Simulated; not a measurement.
Reactions of ClFGeH$_{4}$Si (`[F][GeH2][SiH2]Cl`).

Calculated with an electronic-structure code (gas phase, PBE0-D4/def2-TZVP geometries, no zero-point term in ΔE). CCSD(T)/CBS is the MP2 limit (def2-TZVPP, def2-QZVPP) plus CCSD(T) − MP2 in def2-TZVPP, frozen cores. This one scheme is used for every species, atoms too. No spin–orbit coupling; open shells (•) take unrestricted orbitals. Spin–orbit coupling would lower the free atoms: a little for Cl, F, Si; clearly for Ge. def2 core potentials past Kr. For Br, Ge, Te outer-core shells are correlated without core-valence functions, so the limit isn't a true one: a few kJ/mol of doubt a bond, and 10 to 20 or more in all where bonds break to atoms. Scalar relativity is left out up to krypton. Each species was taken in one conformer, which may not be the lowest.

(1) Order these by ΔE at CCSD(T)/CBS, lowest first. (Best estimate.)
A. `[F][GeH2][SiH2]Cl` + `N[Si](O)(O)F` → `O[Si](O)(F)N[SiH2]Cl` + `[F][GeH3]`
B. `[F][GeH2][SiH2]Cl` + `[CH3][Zn][TeH]` → `[CH3][Zn][Te][GeH2][F]` + `[SiH3]Cl`
C. `[F][GeH2][SiH2]Cl` + SiH₄ → `[F][GeH2][SiH2][SiH3]` + HCl
D. `[F][GeH2][SiH2]Cl` + `N[SiH2]O[SiH](N)O` → `O[SiH2][GeH2][F]` + `N[SiH2]O[SiH](N)Cl`
E. `[F][GeH2][SiH2]Cl` + `CNBBr` → `Cl[SiH2]BBr` + `C[NH][GeH2][F]`
F. `[F][GeH2][SiH2]Cl` + H₂S → `[F][GeH2][SiH2]S` + HCl
G. `[F][GeH2][SiH2]Cl` → Cl• + F• + Ge• + 4 H• + Si•
H. `[F][GeH2][SiH2]Cl` + H₂ → `Cl[SiH2][GeH3]` + H–F

Largest T1 diagnostic: 0.013, for `[F][GeH2][SiH2][SiH3]`.

## Answers

(1) B (-84.7 kJ/mol), A (-64.0 kJ/mol), D (+11.3 kJ/mol), H (+20.1 kJ/mol), F (+33.8 kJ/mol), C (+77.2 kJ/mol), E (+145.2 kJ/mol), G (+2367.1 kJ/mol).

Wall times of runs on species here (2 to 14 atoms): PBE0-D4/def2-TZVPP single point (21 runs), 0.05 to 4.4 s each on 2 to 4 threads, plus one NVIDIA H100 GPU for 4 of the runs; PBE0-D4/def2-TZVP vibrational analysis (15 runs), 0.15 s to 2.7 min each on 2 to 4 threads, plus one NVIDIA H100 GPU for one of the runs. They ran on various AMD EPYC, Arm Neoverse and Intel Xeon processors (where recorded). Some hosts and some GPUs were shared with other jobs. The program was a development build.
